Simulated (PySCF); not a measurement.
Ra⁺: ionisation energy

Ra⁺ [Rn] 7s1 (2S) → Ra²⁺ [Rn] (1S), as a difference of total energies. Computed with PySCF 2.14 in aug-cc-pVDZ-X2C (9s8p6d1f, 70 functions), with scalar relativity by spin-free X2C-1e. The calculations carry no spin-orbit coupling.

| method | ionisation energy (eV) | error (eV) |
| --- | --- | --- |
| UHF | 9.435 | -0.712 |
| LDA | 10.401 | +0.254 |
| PBE | 10.212 | +0.065 |
| PBE0 | 10.093 | -0.054 |
| r2SCAN | 9.905 | -0.242 |
| PBEsol | 10.176 | +0.029 |
| r2SCAN0 | 9.948 | -0.199 |
| MN15 | 10.079 | -0.068 |

Reference: 10.147 eV (measured; NIST Atomic Spectra Database, ionization energies).
